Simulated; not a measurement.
C₂H₆ClGe, doublet (typed; the unrestricted solution is spin-contaminated), at a GFN2-xTB geometry, with bond 8-3 at 1.8 times its length.

The input:
Input:
```yaml
crystal:
  periodic: [false, false, false]
  atoms:
    - {symbol: C, position_ang: [-1.46227593, -1.38567636, -0.24122926]}
    - {symbol: Ge, position_ang: [0.02346958, -0.18135771, 0.51114402]}
    - {symbol: C, position_ang: [1.79175284, -0.92385091, -0.22761516]}
    - {symbol: Cl, position_ang: [-0.22727828, 1.62377093, -0.66284067]}
    - {symbol: H, position_ang: [-2.44170759, -0.97316624, -0.02411314]}
    - {symbol: H, position_ang: [-1.38775922, -2.38226495, 0.17966092]}
    - {symbol: H, position_ang: [-1.31797432, -1.42742709, -1.31689746]}
    - {symbol: H, position_ang: [1.55446318, -1.13141494, -2.15708822]}
    - {symbol: H, position_ang: [2.60837650, -0.23618025, -0.03579624]}
    - {symbol: H, position_ang: [2.01498204, -1.88529291, 0.22143958]}
basis:
  gaussian:
    orbitals: STO-3G
hamiltonian:
  xc: pbe0
magnetization: {spin_polarized: true, initial_magnetization: 1}
scf: {lower_state_search: standard}
```

### Question
Predict the <S^2> from PBE0/STO-3G.

### Answer
0.980

### Question
What total energy does PBE0/STO-3G give?

### Answer
-2586.5371 Eh

### Question
Give the number of basis functions at the level PBE0/STO-3G.

### Answer
43
